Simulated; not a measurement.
## Computed against measured: atomisation enthalpy at 298 K

10 molecules of light elements (H to F); the atomisation enthalpy at 298 K in kJ/mol, computed less measured. Shapes, held fixed at every level: PBE0-D4/def2-TZVP. Flexible molecules stand in one conformer, not always the lowest. Thermal terms are harmonic and unscaled (PBE0-D4/def2-TZVP); the spin-orbit lowering of the free atoms is taken from their spectra. Programs: an electronic-structure code. Measured values: Active Thermochemical Tables, CRC Handbook of Chemistry and Physics.

Levels: A = HF/def2-TZVPP; B = SPW92/def2-TZVPP; C = CCSD(T)/CBS estimate.

```tsv
molecule	from tabulated heats	A	B	C
CH3F (fluoromethane)	1687	-462	+246	-1
C2H2F2 (vinylidene fluoride)	2361	-713	+488	+10
C2H3F (SMILES C=CF)	2310	-651	+376	-6
C2H4F2 (1,1-difluoroethane)	2965	-829	+504	0
C4H4O2 (diketene)	4428	-1398	+837	-18
C3H7F (SMILES CC(C)F)	4049	-1033	+603	+16
C3H7N (cyclopropylamine)	4072	-1190	+636	-8
C4H6O2 (SMILES C=COC(C)=O)	4988	-1487	+857	-16
C3H9N (trimethylamine)	4609	-1290	+666	-4
C5H8O2 (delta-valerolactone)	6206	-1795	+1047	-14
```

**Question.** Which level does best on this set, which worst, and which err to one side?

**Answer.** 
```tsv
level	kind	mean error	mean absolute error	worst case
HF/def2-TZVPP	Hartree–Fock	-1084.8	1084.8	C5H8O2
SPW92/def2-TZVPP	LDA	+626.0	626.0	C5H8O2
CCSD(T)/CBS estimate	coupled cluster or CI	-4.1	9.3	C4H4O2
```

On this set CCSD(T)/CBS estimate has the smallest mean absolute error and HF/def2-TZVPP the largest. HF/def2-TZVPP is too low in 10 of 10; SPW92/def2-TZVPP is too high in 10 of 10; CCSD(T)/CBS estimate is too low in 7 of 10. The tabulated values of C2H2F2, C3H7F are in doubt (older tables, estimates, or at odds with other calculations) and kept here. Over the 8 molecules whose values aren't doubted the mean absolute errors are A 1137.8; B 646.1; C 8.4. For HF/def2-TZVPP and SPW92/def2-TZVPP the error grows with the size of the molecule. Hartree–Fock lacks correlation and underbinds. The CBS estimate extrapolates MP2 from def2-TZVPP and def2-QZVPP and adds CCSD(T) − MP2 in the triple-zeta set, cores frozen. The set is small.

Cost: 30 of the runs behind this (inputs of 5 to 15 atoms) took 0.35 s to 5.3 min of wall time each (median 30 s), on 2 to 4 threads of various AMD EPYC, Arm Neoverse and Intel Xeon processors (where recorded), plus one NVIDIA H100 GPU for 3 of the runs. Of these: CCSD(T)/def2-TZVPP single point (10 runs), 1.5 s to 5.3 min each on 2 to 4 threads, plus one NVIDIA H100 GPU for one of the runs; PBE0-D4/def2-TZVP vibrational analysis (10 runs), 7.5 s to 3.3 min each on 2 to 4 threads, plus one NVIDIA H100 GPU for one of the runs. Each time covers all that its run computed. Some hosts and some GPUs were shared, and the program was a development build.
